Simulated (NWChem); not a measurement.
# C₂H₃ClO₂Si; SMILES Cl[SiH]1OC=CO1

```xyz
9

Cl    -0.4350     1.9899     0.0000
Si     0.6615     0.2442     0.0000
O      0.2243    -0.7804     1.2543
C     -0.4200    -1.8701     0.6681
C     -0.4200    -1.8701    -0.6681
O      0.2243    -0.7804    -1.2543
H      2.0822     0.6172     0.0000
H     -0.8502    -2.5912     1.3479
H     -0.8502    -2.5912    -1.3479
```
Atoms are numbered in this order, from 1.

Program: NWChem. Geometry: optimised at B3LYP/6-31G* (spherical d). GIAO values for the isolated, static molecule; σ is the absolute isotropic shielding, δ = σ(reference) − σ with the isolated reference molecule computed at the same levels (13C: tetramethylsilane, 1H: tetramethylsilane, 17O: water, 29Si: tetramethylsilane).

**Question.** Estimate the computed values for LDA (Slater exchange, VWN5)/pcSseg-1. Quantities: σ Cl1 (ppm); δ Si2 (ppm); δ O3 (ppm); δ C4 (ppm); δ H7 (ppm); δ H8 (ppm).

**Answer.** 
* **σ Cl1 (ppm)**: 758.7
* **δ Si2 (ppm)**: 4.1
* **δ O3 (ppm)**: 164.0
* **δ C4 (ppm)**: 144.1
* **δ H7 (ppm)**: 6.42
* **δ H8 (ppm)**: 6.78
